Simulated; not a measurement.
Values are calculated unless marked as measured or tabulated.
Spin polarisation of the 6p5 shell in Rn+. Start: [Hg] 6p(up 2.5, down 2.5); electrons of 6p are moved from spin down to spin up, other shells keep equal spins. Code: a radial shooting solver on a logarithmic mesh with Libxc functionals. Model: scalar-relativistic Kohn-Sham, PBE, spin-polarised, spherical densities, finite nucleus; Fermi nuclear charge, rms radius of each element as measured or else 0.836 A^(1/3) + 0.57 fm.

moment (Bohr magnetons)  E - E(0) (eV)  e(6p up) (eV)  e(6p down) (eV)  6s down minus up (eV)
0                                0.000        -15.949          -15.949                  0.000
0.25                            -0.010        -16.030          -15.865                  0.146
0.5                             -0.041        -16.108          -15.778                  0.293
0.75                            -0.093        -16.184          -15.689                  0.440
1                               -0.165        -16.257          -15.596                  0.587

At moment 1 the spin-polarisation energy is -0.165 eV and the 6p exchange splitting 0.661 eV, that is 0.661 eV per Bohr magneton; E = -I m^2/4 would give I = 0.660 eV.

Run times: 5 timed runs behind this took 0.49 to 0.51 s of wall time each (median 0.5 s), on one thread (processor not recorded).
